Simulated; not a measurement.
Reaction (ligand exchange at the Si–C bond): `CC1(F)C=C1[SiH3]` + `OBS` → `[SiH3]OBS` + `CC1(F)C=C1`

Calculated with an electronic-structure code (gas phase, PBE0-D4/def2-TZVP geometries, no zero-point term in ΔE). CCSD(T)/CBS is the MP2 limit (def2-TZVPP, def2-QZVPP) plus CCSD(T) − MP2 in def2-TZVPP, frozen cores. Functionals use def2-TZVPP. One conformer a species, not always the lowest.

`CC1(F)C=C1[SiH3]`:

```xyz
13

C    -0.405    1.449   -1.273
C    -0.114    0.993    0.123
F    -1.018    1.604    0.993
C     1.176    0.642    0.677
C     0.348   -0.360    0.517
Si   -0.079   -2.145    0.678
H    -0.294    2.533   -1.352
H    -1.430    1.194   -1.551
H     0.278    0.974   -1.977
H     2.143    0.974    1.024
H     1.072   -2.899    1.235
H    -1.255   -2.281    1.572
H    -0.422   -2.679   -0.665
```

`OBS`:

Cartesian coordinates in Å:
```
O 0.260 0.234 1.452
B -0.131 -0.272 0.262
S 0.220 0.591 -1.293
H 0.729 1.072 1.408
H -0.717 -1.311 0.261
H -0.362 -0.315 -2.091
```

`[SiH3]OBS`:

```xyz
9

Si   -0.220    0.009    1.373
O     0.504   -0.700    0.076
B     0.632   -0.588   -1.262
S    -0.142    0.678   -2.293
H     0.841    0.519    2.271
H    -1.098    1.133    0.953
H    -1.032   -1.022    2.060
H     1.309   -1.377   -1.853
H    -0.794    1.348   -1.326
```

`CC1(F)C=C1`:

Z-matrix (Å, degrees):
```
C
C 1 1.498
H 1 1.090 2 110.4
H 1 1.092 2 110.4 3 -120.3
H 1 1.092 2 110.4 3 120.3
F 2 1.398 1 108.4 3 180.0
C 2 1.462 1 126.8 3 33.7
C 2 1.462 1 126.8 3 -33.8
H 7 1.078 2 147.4 1 70.4
H 8 1.078 2 147.4 1 -70.4
```

CCSD(T)/CBS gives -60.5 kJ/mol.

Task: Another level gave -61.7 kJ/mol. Which?
A. PBE0-D4/def2-TZVPP
B. PBE/def2-TZVPP
C. SCS-MP2/def2-TZVPP
D. r2SCAN/def2-TZVPP

Result: C. SCS-MP2/def2-TZVPP -61.7, PBE -46.3, r2SCAN -55.9, PBE0-D4 -51.3 kJ/mol.

Largest T1 diagnostic among the species: 0.013.

From PBE to PBE0 (25 % exact exchange), in def2-TZVPP and without D4, ΔE moves by −5.2 kJ/mol. In def2-TZVPP, CCSD(T) changes the Hartree–Fock value by +16.8 kJ/mol (the triples alone add +2.8 kJ/mol) and MP2 changes it by +17.2 kJ/mol.

CCSD(T)/CBS has its own doubt, a few kJ/mol and more with outer-core shells, so smaller differences from it don't rank the levels.

Wall times of runs on species here (6 to 13 atoms): PBE0-D4/def2-TZVPP single point (4 runs), 0.85 to 4.8 s each on 2 to 4 threads; MP2/def2-QZVPP single point (4 runs), 4.2 to 33 s each on 2 to 4 threads; PBE0-D4/def2-TZVP relaxation (4 runs), 6 to 48 s each on 2 to 4 threads; CCSD(T)/def2-TZVPP single point (4 runs), 6 s to 7.9 min each on 2 to 4 threads; PBE0-D4/def2-TZVP vibrational analysis (3 runs), 20 s to 3.4 min each on 2 threads. They ran on Arm Neoverse V1 or Intel Xeon at 2.6 GHz (where recorded). Some hosts were shared, so the times are rough. The program was a development build.
